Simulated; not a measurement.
Spin states of [MnO]+, started linear. Each multiplicity (1, 3, 5, 7) was relaxed separately from this start (or a copy with other small noise):

```xyz
2

Mn     0.0156     0.0035    -0.9213
O     -0.0156    -0.0035     0.9213
```

Charge 1. Energies are electronic, without zero-point terms. Only these multiplicities were tried. The multiplicity alone is fixed; the spatial state is the one that the search reached.

Results with PBE/def2-TZVP (unrestricted):

```csv
state,ΔE (kcal/mol),<S²>,point group,bonding,Hessian
broken-symmetry M_S = 0 state,21.7,1.58,C∞v,same bonds,minimum
triplet,16.9,2.58,C∞v,same bonds,minimum
quintet,0.0,6.31,C∞v,same bonds,minimum
septet,20.4,12.01,C∞v,same bonds,minimum
```

- broken-symmetry M_S = 0 state: Bond lengths (Å): Mn1–O2 1.531.
- triplet: Bonds (Å): Mn1–O2 1.549.
- quintet: Bonds (Å): Mn1–O2 1.630.
- septet: Bonds (Å): Mn1–O2 1.842.

broken-symmetry M_S = 0 state: With <S²> = 1.58, this M_S = 0 solution mixes singlet and higher spin states and is not a pure singlet.
triplet: <S²> is 2.58 against 2.00 for a pure state, so the energy is that of a mixture of spin states.
quintet: <S²> is 6.31 against 6.00 for a pure state, so the energy is that of a mixture of spin states.
